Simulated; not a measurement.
Geometry optimisation, RKS PBE0/def2-SVP.

Input file:

```yaml
crystal:
  periodic: [false, false, false]
  atoms:
    - { symbol: B, position_ang: [-0.17016, 1.27729, -0.96357] }
    - { symbol: B, position_ang: [0.58198, 0.01789, -0.20645] }
    - { symbol: C, position_ang: [-0.19896, -0.94171, 0.79856] }
    - { symbol: F, position_ang: [1.87287, -0.28395, -0.35672] }
    - { symbol: H, position_ang: [-0.71471, 1.15458, -1.99271] }
    - { symbol: H, position_ang: [-0.27087, 2.33284, -0.46698] }
    - { symbol: H, position_ang: [-1.27408, -0.78805, 0.81592] }
    - { symbol: H, position_ang: [0.17683, -0.782, 1.80984] }
    - { symbol: H, position_ang: [-0.00289, -1.98689, 0.56211] }
basis:
  gaussian: { orbitals: def2-SVP }
hamiltonian:
  xc: pbe0
relax:
  f_tol: 0.015
  max_steps: 40
output:
  orbitals: {}
```

Launched with:

```bash
$ dft run input.yaml --threads 1 --pin off --max-ram 2048MiB --backend cpu --events-out ev --progress --plain --runs-dir out
```

Task: Where does it end, and by what steps?

Result: The run converged. After 7 steps the energy has fallen by 0.081 eV; H5 moved furthest, 0.06 Å.

| step | energy less start (eV) | largest force component (eV/Å) | accepted |
| --- | --- | --- | --- |
| 0 | 0.0000 | 1.040 | yes |
| 1 | -0.0714 | 0.344 | yes |
| 2 | -0.0794 | 0.078 | yes |
| 3 | -0.0798 | 0.069 | yes |
| 4 | -0.0801 | 0.087 | yes |
| 5 | -0.0807 | 0.038 | yes |
| 6 | -0.0808 | 0.023 | yes |
| 7 | -0.0808 | 0.002 | yes |

```xyz
9
Properties=species:S:1:pos:R:3
B -0.172 1.291 -0.973
B 0.564 -0.008 -0.179
C -0.204 -0.958 0.808
F 1.867 -0.263 -0.365
H -0.703 1.163 -2.055
H -0.262 2.390 -0.469
H -1.293 -0.809 0.851
H 0.200 -0.795 1.824
H 0.002 -2.012 0.558
```

Time of the run: 18 s on 1 thread of Arm Neoverse V2, with other jobs on the host, peak memory 0.14 GiB.
